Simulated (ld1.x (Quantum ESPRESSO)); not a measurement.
bromine TM semilocal: all-electron and pseudo phase curves

ld1.x (Quantum ESPRESSO) 7.5 input, shortened:

```
&input
   title='Br', zed=35., rel=1, dft='BLYP', iswitch=3,
   config='[Ar] 3d10 4s2 4p3 4d-2'
 /
 &inputp
   pseudotype=1, tm=.true., lloc=1,
   nlcc=.true., new_core_ps=.true., rcore=0.70
 /
3
4S  1  0   2.00   0.00  1.40  1.40  0.0
4D  3  2  -2.00   0.35  1.70  1.70  0.0
4P  2  1   3.00   0.00  1.60  1.60  0.0
 &test
   configts(1)='4s2 4p3'
 /
```

The phase is arctan(r·u′/u) with u = r·R(r), unwrapped; energies in Ry, scanned from -5 to 5 Ry. A pole is an energy at which the radial function vanishes at the test radius. The pseudo phase is shifted by a multiple of π to meet the all-electron one at the reference energy, and phase errors are pseudo minus all-electron; the curves can meet again beyond the range given. Levels narrower than the energy grid can be missing from the lists of poles.

```json
{"channel": "s", "radius (bohr)": "1.85", "reference energy (Ry)": "-3.07", "poles, all-electron": "-0.54", "poles, pseudo": "-0.60", "unbroken range about the reference energy with phases within 0.05 rad": "below 3.2", "phase error 1 Ry above the reference energy (rad)": "-0.001"}
{"channel": "p", "radius (bohr)": "1.85", "reference energy (Ry)": "-2.07", "poles, all-electron": "1.27", "poles, pseudo": "1.16", "unbroken range about the reference energy with phases within 0.05 rad": "below 4.6", "phase error 1 Ry above the reference energy (rad)": "-0.002"}
{"channel": "d", "radius (bohr)": "1.85", "reference energy (Ry)": "0.35", "poles, all-electron": "4.29", "poles, pseudo": "3.98", "unbroken range about the reference energy with phases within 0.05 rad": "the whole range", "phase error 1 Ry above the reference energy (rad)": "-0.005"}
```

Phases in the d channel:

| E (Ry) | all-electron | pseudo |
| --- | --- | --- |
| -5.00 | 1.302 | 1.285 |
| -4.48 | 1.279 | 1.264 |
| -3.96 | 1.251 | 1.238 |
| -3.44 | 1.217 | 1.205 |
| -2.92 | 1.173 | 1.161 |
| -2.40 | 1.113 | 1.101 |
| -1.88 | 1.026 | 1.014 |
| -1.36 | 0.887 | 0.875 |
| -0.84 | 0.645 | 0.634 |
| -0.32 | 0.205 | 0.199 |
| 0.20 | -0.409 | -0.409 |
| 0.72 | -0.881 | -0.882 |
| 1.24 | -1.143 | -1.148 |
| 1.76 | -1.293 | -1.300 |
| 2.28 | -1.388 | -1.398 |
| 2.80 | -1.454 | -1.466 |
| 3.32 | -1.503 | -1.518 |
| 3.84 | -1.542 | -1.560 |
| 4.36 | -1.575 | -1.597 |
| 4.88 | -1.605 | -1.632 |

Time and hardware: the run behind this needed 1.3 s of wall time on one thread (processor not recorded).
